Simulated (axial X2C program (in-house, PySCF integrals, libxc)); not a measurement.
**Photoelectron levels of CaRa by EOM-IP-CCSD**

Calculated with an axial X2C code built on PySCF integrals: two-component X2C with atomic mean-field Coulomb and Gaunt terms, Gaussian nuclei, basis Ra dyall-cv3z, Ca dyall-cv3z with contracted cores.

R = 4.720 Å (near the PBE0 minimum at charge 0 of the determinant lowest at the starting distance; the state shown can have its own minimum elsewhere).

Hartree–Fock spinors of CaRa (one of each Kramers pair; a window near the gap, which can cut inner shells):

```
  ω  occupied  ε (eV)                     character
1/2       yes  -26.41                     100% Ra p
1/2       yes  -20.13                     100% Ra p
3/2       yes  -20.13                     100% Ra p
1/2       yes   -5.86   66% Ca s, 25% Ra s, 6% Ra p
1/2       yes   -4.15  58% Ra s, 19% Ca s, 14% Ca p
1/2        no    0.13            56% Ra p, 40% Ca p
3/2        no    0.22            50% Ra p, 48% Ca p
1/2        no    0.28   51% Ca p, 34% Ra p, 9% Ra s
1/2        no    0.67   52% Ca p, 43% Ra p, 4% Ra d
3/2        no    0.69   50% Ra p, 46% Ca p, 4% Ra d
1/2        no    0.74  66% Ra p, 12% Ca p, 10% Ra d
```

Vertical ionisation energies of CaRa to the states of CaRa⁺:

| Ω of CaRa⁺ | vertical IE (eV) | above lowest (cm⁻¹) | ionised spinor | one-hole weight |
| --- | --- | --- | --- | --- |
| 1/2 | 4.740 | 0 | 57% Ra sσ, 19% Ca sσ, 13% Ca pσ | 0.96 |
| 1/2 | 5.989 | 10072 | 65% Ca sσ, 26% Ra sσ | 0.76 |

**Question.** How far does the lowest EOM-IP-CCSD energy lie from the Koopmans value −ε of the highest filled spinor?

**Answer.** 4.740 eV against 4.15 eV, a shift of 0.59 eV: relaxation of the final state lowers the energy and the loss of correlation raises it.

This point took 25 s on 1 thread of Intel(R) Xeon(R) Platinum 8124M CPU @ 3.00GHz (Skylake/Cascade Lake) (shared host).

Reference electrons by ω block (each with its −ω partner): 1/2: 33, 3/2: 15, 5/2: 5, 7/2: 1. 20 electrons of CaRa correlated (inner shells frozen), 82 natural virtual spinors (a truncated set); levels can be off by some tenths of an eV. Roots sought by Ω: (1/2: 4, 3/2: 3, 5/2: 1); the list ends where they run out and leaves out roots under 60 % one-particle weight. The solver can skip a root, and states that need a further excitation, which the method places far too high, are missing though they may lie low or lowest. T1 of the reference 0.011 (Lee–Taylor). Number of frozen shells: Ra 5 s, 4 p, 3 d, 1 f; Ca 2 s, 1 p.
